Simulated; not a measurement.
At, configuration [Hg] 6p5 (the NIST ground configuration). Calculated with a radial shooting solver on a logarithmic mesh with Libxc functionals: Dirac Kohn-Sham, BLYP, spin-unpolarised, spherical densities, finite nucleus; open shells fill j = l - 1/2 first; Fermi nuclear charge, rms radius 5.5391 fm.

Normalised radial functions P(r) = r R(r) (large component), r in bohr:

r	5d5/2
0.001729	0.0000
0.002362	0.0001
0.003201	0.0002
0.004339	0.0006
0.005927	0.0014
0.008033	0.0031
0.01089	0.0070
0.01487	0.0158
0.02016	0.0333
0.02732	0.0669
0.03732	0.1272
0.05058	0.2158
0.06855	0.3193
0.09365	0.3841
0.1269	0.3100
0.172	0.0311
0.235	-0.3689
0.3185	-0.5594
0.4351	-0.2617
0.5897	0.3964
0.7991	0.9529
1.092	1.0384
1.48	0.7265
2.005	0.3498
2.74	0.1098
3.713	0.0222
5.032	0.0025
6.874	0.0001
9.316	0.0000

5d5/2: eigenvalue -37.310 eV, 2 radial nodes at r = 0.176, 0.496 bohr, <r> = 1.14 bohr, 90 % of the charge inside 1.70 bohr.

The run behind this needed 3.8 s (wall time) on one thread (processor not recorded).
